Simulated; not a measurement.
Reactions of ClGeH₅OSi, SMILES `Cl[SiH2][O][GeH3]`.

Isolated molecules relaxed with PBE0-D4/def2-TZVP; ΔE leaves out vibrations. CCSD(T)/CBS adds triple-zeta CCSD(T) − MP2 to the extrapolated MP2 energy (def2 sets, frozen cores). This one scheme is used for every species, atoms too. DFT in def2-TZVPP. No spin–orbit coupling; open shells (•) take unrestricted orbitals. Spin–orbit coupling would lower the free atoms: a little for Cl, O, Si; clearly for Ge. For Ge outer-core shells are correlated without core-valence functions, so the limit isn't a true one: a few kJ/mol of doubt a bond, and 10 to 20 or more in all where bonds break to atoms. Scalar relativity is left out up to krypton. Each species was taken in one conformer, which may not be the lowest. Close contacts that the SMILES don't draw, and that count in the energies: Cl···Al 2.56 Å in `C[CH]([AlH2])[SiH2]Cl`.

| reaction | CCSD/CBS(def2) (kJ/mol) | MP2/CBS(def2) (kJ/mol) | ωB97X-V (kJ/mol) | PBE0-D4 (kJ/mol) | CCSD(T)/CBS(def2) (kJ/mol) |
| --- | --- | --- | --- | --- | --- |
| `Cl[SiH2][O][GeH3]` → Cl• + Ge• + 5 H• + O• + Si• | 2800 | 2863 | 2840 | 2766 | 2836 |
| `Cl[SiH2][O][GeH3]` + NH₃ → `N[SiH2][O][GeH3]` + HCl | 49 | 53 | 50 | 52 | 50 |
| `Cl[SiH2][O][GeH3]` + `C[CH]([AlH2])BF` → `C[CH]([AlH2])[SiH2]Cl` + `FB[O][GeH3]` | -29 | -33 | -35 | -41 | -33 |
| `Cl[SiH2][O][GeH3]` + H–F → `F[SiH2][O][GeH3]` + HCl | -44 | -36 | -45 | -36 | -42 |
| `Cl[SiH2][O][GeH3]` + `CC=N` → `C/C=N\[SiH2]Cl` + `[OH][GeH3]` | 79 | 74 | 75 | 66 | 76 |
| `Cl[SiH2][O][GeH3]` → `[OH][GeH3]` + `[SiH]Cl` | 319 | 339 | 328 | 318 | 319 |
| `Cl[SiH2][O][GeH3]` + `S[SiH2]Cl` → `Cl[SiH2]S[SiH2]Cl` + `[OH][GeH3]` | 60 | 51 | 57 | 45 | 56 |
| `Cl[SiH2][O][GeH3]` + CH₃OH → `CO[SiH2][O][GeH3]` + HCl | 2 | 6 | 3 | 9 | 2 |
| `Cl[SiH2][O][GeH3]` + `Cl[SiH2][S][GeH2][Cl]` → `Cl[SiH2][O][GeH2][Cl]` + `Cl[SiH2][S][GeH3]` | -4 | -2 | -2 | -2 | -3 |
| `Cl[SiH2][O][GeH3]` + `BB1CN1` → `Cl[SiH2]B1CN1` + `B[O][GeH3]` | -17 | -18 | -20 | -24 | -20 |

Largest T1 diagnostic: 0.015, for `BB1CN1`.

Wall times of runs on species here (2 to 13 atoms): PBE0-D4/def2-TZVPP single point (23 runs), 0.15 to 15 s each on 2 to 4 threads, plus one NVIDIA H100 GPU for 2 of the runs; PBE0-D4/def2-TZVP vibrational analysis (15 runs), 1.2 s to 7.6 min each on 2 to 4 threads. They ran on various AMD EPYC, Arm Neoverse and Intel Xeon processors (where recorded). Some hosts and some GPUs were shared, so the times are rough. The program was a development build.
